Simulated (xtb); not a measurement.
Relaxation of Ga2(CH3)2 (start arrangement: both ligands on one centre, atom Ga1). Method: GFN2-xTB in xtb 6.7.1.

```bash
xtb start.xyz --gfn 2 --chrg 0 --uhf 0 --ohess vtight --cycles 600 --iterations 500
```

```xyz
10

Ga     0.203091     0.430502     0.453138
Ga     0.957110     2.028834     2.135515
C     -0.193339     1.043464    -1.387355
H     -0.018326     2.116980    -1.458993
H      0.454801     0.522400    -2.092021
H     -1.235087     0.829001    -1.625920
C     -0.012348    -1.479468     0.928425
H     -0.354041    -2.035450     0.055312
H      0.944026    -1.881363     1.262900
H     -0.745862    -1.574761     1.729001
```

Output:

```
   -------------------------------------------------
          |                Calculation Setup                |
           -------------------------------------------------

          program call               : xtb start.xyz --gfn 2 --chrg 0 --uhf 0 --ohess vtight --cycles 600 --iterations 500
          coordinate file            : start.xyz


           -------------------------------------------------
          |                 G F N 2 - x T B                 |
           -------------------------------------------------

        Reference                      10.1021/acs.jctc.8b01176
      * Hamiltonian:
        H0-scaling (s, p, d)           1.850000    2.230000    2.230000
        zeta-weighting                 0.500000
      * Dispersion:
        s8                             2.700000
        a1                             0.520000
        a2                             5.000000
        s9                             5.000000
      * Repulsion:
        kExp                           1.500000    1.000000
        rExp                           1.000000
      * Coulomb:
        alpha                          2.000000
        third order                    shell-resolved
        anisotropic                    true
        a3                             3.000000
        a5                             4.000000
        cn-shift                       1.200000
        cn-exp                         4.000000
        max-rad                        5.000000


          ...................................................
          :                      SETUP                      :
          :.................................................:
          :  # basis functions                  34          :
          :  # atomic orbitals                  32          :
          :  # shells                           16          :
          :  # electrons                        20          :
          :  max. iterations                   500          :
          :  Hamiltonian                  GFN2-xTB          :
          :  restarted?                      false          :
          :  GBSA solvation                  false          :
          :  PC potential                    false          :
          :  electronic temp.          300.0000000     K    :
          :  accuracy                    1.0000000          :
          :  -> integral cutoff          0.2500000E+02      :
          :  -> integral neglect         0.1000000E-07      :
          :  -> SCF convergence          0.1000000E-05 Eh   :
          :  -> wf. convergence          0.1000000E-03 e    :
          :  Broyden damping             0.4000000          :
          :  net charge                          0          :
          :  unpaired electrons                  0          :
          ...................................................

 iter      E             dE          RMSdq      gap      omega  full diag
   1     -9.7301245 -0.973012E+01  0.118E+01    1.59       0.0  T
   2     -9.7348158 -0.469132E-02  0.772E+00    1.55       1.0  T
   3     -9.7347725  0.432738E-04  0.188E+00    1.29       1.0  T
   4     -9.7358085 -0.103598E-02  0.891E-01    1.33       1.0  T
   5     -9.7363282 -0.519671E-03  0.217E-01    1.42       1.0  T
   6     -9.7363619 -0.337395E-04  0.167E-01    1.42       1.0  T
   7     -9.7363606  0.136019E-05  0.106E-01    1.42       1.0  T
   8     -9.7363660 -0.547684E-05  0.231E-02    1.42       1.4  T
   9     -9.7363661 -0.945717E-07  0.117E-02    1.42       2.7  T
  10     -9.7363662 -0.381574E-07  0.166E-03    1.42      19.1  T
  11     -9.7363662 -0.242386E-08  0.217E-04    1.42     145.5  T
  12     -9.7363662 -0.675371E-11  0.636E-05    1.42     496.9  T

   *** convergence criteria satisfied after 12 iterations ***

         #    Occupation            Energy/Eh            Energy/eV
      -------------------------------------------------------------
         1        2.0000           -0.5503801             -14.9766
       ...           ...                  ...                  ...
         4        2.0000           -0.4629251             -12.5968
         5        2.0000           -0.4384278             -11.9302
         6        2.0000           -0.4367376             -11.8842
         7        2.0000           -0.4351902             -11.8421
         8        2.0000           -0.4324282             -11.7670
         9        2.0000           -0.3472176              -9.4483
        10        2.0000           -0.2817954              -7.6680 (HOMO)
        11                         -0.2296021              -6.2478 (LUMO)
        12                         -0.2147478              -5.8436
        13                         -0.1367897              -3.7222
        14                         -0.1353346              -3.6826
        15                         -0.0630051              -1.7145
       ...                                ...                  ...
[...]
     5   1 H    1.000 --     3 C    0.915
     6   1 H    1.000 --     3 C    0.915
     7   6 C    3.828 --     1 Ga   0.973     9 H    0.930    10 H    0.930
                             8 H    0.926
     8   1 H    0.999 --     7 C    0.926
     9   1 H    0.999 --     7 C    0.930
    10   1 H    0.999 --     7 C    0.930
 ---------------------------------------------------------------------------

Topologies differ in total number of bonds
Writing topology from bond orders to xtbtopo.mol

molecular dipole:
                 x           y           z       tot (Debye)
 q only:        0.465       1.161       0.922
   full:        0.371       1.019       0.673       3.244
molecular quadrupole (traceless):
                xx          xy          yy          xz          yz          zz
 q only:       -0.972       2.207       2.025       1.185       5.550      -1.053
  q+dip:       -2.588       2.981       3.794       1.740       5.937      -1.206
   full:        1.435       0.659      -0.437       0.005       3.542      -0.999

           -------------------------------------------------
          |                Geometry Summary                 |
           -------------------------------------------------

      molecular mass/u    :      169.5152484
   center of mass at/Å    :        0.4474230       1.2278641       0.8144402
  moments of inertia/u·Å² :        0.8673820E+02   0.5133035E+03   0.5938265E+03
rotational constants/cm⁻¹ :        0.1943507E+00   0.3284145E-01   0.2838814E-01

 * 6 selected distances

     #   Z          #   Z                                           value/Å
     3   6 C        4   1 H                                       1.0985403 (min)
     3   6 C        5   1 H                                       1.1059197
     3   6 C        6   1 H                                       1.1059198 (max)
Molecule has the following symmetry elements: (sigma)
It seems to be the Cs point group
     7   6 C        8   1 H                                       1.1009556
     7   6 C        9   1 H                                       1.0994823
     7   6 C       10   1 H                                       1.0994830

 * 1 distinct bonds (by element types)

   Z      Z             #   av. dist./Å        max./Å        min./Å
   1 H    6 C           6     1.1017168     1.1059198     1.0985403

           -------------------------------------------------
          |               Frequency Printout                |
           -------------------------------------------------
 projected vibrational frequencies (cm⁻¹)
eigval :       -0.00    -0.00    -0.00     0.00     0.00     0.00
eigval :      -18.67    40.32    65.20    82.16   117.30   194.29
eigval :      374.42   389.00   397.61   418.27   429.37   430.95
eigval :     1282.28  1298.42  1477.00  1481.43  1483.05  1489.36
eigval :     2794.72  2815.74  2863.50  2874.08  2883.53  2889.23
 reduced masses (amu)
   1: 26.76   2: 52.65   3: 60.46   4: 62.91   5: 55.05   6: 36.92   7:  1.50   8: 25.78
   9: 24.24  10: 65.07  11: 20.07  12:  1.47  13:  3.21  14:  8.39  15:  2.83  16:  8.47
  17: 10.70  18: 19.37  19:  2.89  20:  2.91  21:  1.65  22:  1.66  23:  1.65  24:  1.67
  25:  1.91  26:  1.57  27:  1.87  28:  1.93  29:  1.34  30:  1.66
 IR intensities (km·mol⁻¹)
   1:  1.66   2:  0.78   3:  0.19   4:  0.05   5:  0.25   6:  1.34   7:  0.07   8:  0.02
   9:  0.69  10:  2.87  11:  9.17  12:  0.48  13: 20.78  14: 37.66  15: 24.72  16:  5.36
  17:103.28  18:144.06  19:  5.98  20:  1.23  21:  0.09  22:  0.02  23:  0.01  24:  0.51
  25: 84.28  26: 96.31  27: 51.73  28: 71.16  29: 37.23  30: 53.38
 Raman intensities (Ä⁴*amu⁻¹)
   1:  0.00   2:  0.00   3:  0.00   4:  0.00   5:  0.00   6:  0.00   7:  0.00   8:  0.00
   9:  0.00  10:  0.00  11:  0.00  12:  0.00  13:  0.00  14:  0.00  15:  0.00  16:  0.00
  17:  0.00  18:  0.00  19:  0.00  20:  0.00  21:  0.00  22:  0.00  23:  0.00  24:  0.00
  25:  0.00  26:  0.00  27:  0.00  28:  0.00  29:  0.00  30:  0.00
 output can be read by thermo (or use thermo option).
 writing <g98.out> molden fake output.
 recommended (thermochemical) frequency scaling factor: 1.0
           -------------------------------------------------
          |             Thermodynamic Functions             |
           -------------------------------------------------

cs  symmetry found (for desy threshold:  0.10E+00) used in thermo
 inverting freq            1   18.669702196487020

          ...................................................
          :                      SETUP                      :
          :.................................................:
          :  # frequencies                          24      :
          :  # imaginary freq.                       0      :
          :  linear?                             false      :
          :  only rotor calc.                    false      :
          :  symmetry                               cs      :
          :  rotational number                       1      :
          :  scaling factor                  1.0000000      :
          :  rotor cutoff                   50.0000000 cm⁻¹ :
          :  imag. cutoff                  -20.0000000 cm⁻¹ :
          :.................................................:

    mode    ω/cm⁻¹     T·S(HO)/kcal·mol⁻¹    T·S(FR)/kcal·mol⁻¹   T·S(vib)
   ------------------------------------------------------------------------
       1     18.67    -2.01874 (  1.91%)    -1.34771 ( 98.09%)    -1.36051
       2     40.32    -1.56330 ( 29.72%)    -1.11999 ( 70.28%)    -1.25173
       3     65.20    -1.28001 ( 74.31%)    -0.97771 ( 25.69%)    -1.20234
       4     82.16    -1.14448 ( 87.94%)    -0.90927 ( 12.06%)    -1.11611
       5    117.30    -0.93749 ( 96.80%)    -0.80383 (  3.20%)    -0.93321
       6    194.29    -0.65192 ( 99.56%)    -0.65439 (  0.44%)    -0.65193
   ------------------------------------------------------------------------

   temp. (K)  partition function   enthalpy   heat capacity  entropy
                                   cal/mol     cal/K/mol   cal/K/mol   J/K/mol
 298.15  VIB  0.710E+04             4058.810     18.972     27.615
         ROT  0.393E+06              888.752      2.981     28.579
         INT  0.279E+10             4947.563     21.953     56.194
         TR   0.214E+28             1481.254      4.968     41.272
         TOT                        6428.8167    26.9215    97.4660   407.7978

       T/K    H(0)-H(T)+PV         H(T)/Eh          T*S/Eh         G(T)/Eh
   ------------------------------------------------------------------------
    298.15    0.102450E-01    0.753775E-01    0.463092E-01    0.290683E-01
   ------------------------------------------------------------------------

         :::::::::::::::::::::::::::::::::::::::::::::::::::::
         ::                  THERMODYNAMIC                  ::
         :::::::::::::::::::::::::::::::::::::::::::::::::::::
         :: total free energy          -9.652501142772 Eh   ::
         ::.................................................::
         :: total energy               -9.681569428252 Eh   ::
         :: zero point energy           0.065132557804 Eh   ::
         :: G(RRHO) w/o ZPVE           -0.036064272325 Eh   ::
         :: G(RRHO) contrib.            0.029068285479 Eh   ::
         :::::::::::::::::::::::::::::::::::::::::::::::::::::
imag cut-off (cm-1) :    5.00
 found            1  significant imaginary frequency
 writing imag mode distorted coords to xtbhess.xyz
 for further optimization.

optimized geometry written to: xtbopt.xyz


           -------------------------------------------------
          | TOTAL ENERGY               -9.681569428252 Eh   |
          | TOTAL ENTHALPY             -9.606191898903 Eh   |
          | TOTAL FREE ENERGY          -9.652501142772 Eh   |
          | GRADIENT NORM               0.001101854422 Eh/α |
          | HOMO-LUMO GAP               3.363490712503 eV   |
           -------------------------------------------------
```

The start arrangement does not survive: one methyl group moves from Ga1 to Ga2 and the Ga–Ga bond breaks, so the final energy, gap and frequencies belong to a pair of GaCH3 units. xtb reports convergence, but the final gradient norm is 0.0011 Eh/bohr, too large for a stationary point.
